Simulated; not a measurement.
Reactions of C$_{5}$H$_{6}$O (`C=C1C=C1OC`).

Program: an electronic-structure code. Geometries: PBE0-D4/def2-TZVP. ΔE: electronic, gas phase. CBS: MP2 limit from def2 TZ/QZ plus the TZ coupled-cluster correction, frozen cores. This one scheme is used for every species, atoms too. DFT in def2-TZVPP. B3LYP here is the variant with VWN-RPA as its local correlation; programs differ in this. Open shells (•) are unrestricted, without spin–orbit coupling. Spin–orbit coupling would lower the free atoms: a little for C, O. Each species was taken in one conformer, which may not be the lowest.

```json
{"reaction": "`C=C1C=C1OC` + H₂S → `C=C1C=C1S` + CH₃OH", "CCSD(T)/CBS(def2) (kJ/mol)": "-20"}
{"reaction": "`C=C1C=C1OC` + `N[SiH]([SiH3])Cl` → `CN[SiH]([SiH3])Cl` + `C=C1C=C1O`", "CCSD(T)/CBS(def2) (kJ/mol)": "-5"}
{"reaction": "`C=C1C=C1OC` + `[OH][AlH][SH]` → `C[O][AlH][SH]` + `C=C1C=C1O`", "CCSD(T)/CBS(def2) (kJ/mol)": "?"}
{"reaction": "`C=C1C=C1OC` → 5 C• + 6 H• + O•", "CCSD(T)/CBS(def2) (kJ/mol)": "?"}
{"reaction": "`C=C1C=C1OC` → `[CH2]` (triplet) + `C=C1C=C1O`", "CCSD(T)/CBS(def2) (kJ/mol)": "393"}
{"reaction": "`C=C1C=C1OC` → `C#CCC(C)=O`", "CCSD(T)/CBS(def2) (kJ/mol)": "-185"}
{"reaction": "`C=C1C=C1OC` → `CC(C)=C=C=O`", "CCSD(T)/CBS(def2) (kJ/mol)": "-183"}
{"reaction": "`C=C1C=C1OC` + H₂O → `C=C1C=C1O` + CH₃OH", "CCSD(T)/CBS(def2) (kJ/mol)": "18"}
```

Fill in the missing values. (An estimate is asked.)

The calculation gave: `C=C1C=C1OC` + `[OH][AlH][SH]` → `C[O][AlH][SH]` + `C=C1C=C1O`: +17.6 kJ/mol; `C=C1C=C1OC` → 5 C• + 6 H• + O•: +5087.5 kJ/mol.

Largest T1 diagnostic: 0.016, for `CC(C)=C=C=O`.

Wall times of runs on species here (3 to 13 atoms): PBE0-D4/def2-TZVPP single point (13 runs), 0.2 to 5.5 s each; PBE0-D4/def2-TZVP relaxation (13 runs), 0.6 to 60 s each; PBE0-D4/def2-TZVP vibrational analysis (11 runs), 0.8 s to 6.6 min each; CCSD(T)/def2-TZVPP single point (13 runs), 0.3 s to 4.5 min each. They ran on 2 to 4 threads of various AMD EPYC, Arm Neoverse and Intel Xeon processors (where recorded). Some hosts were shared with other jobs. The program was a development build.
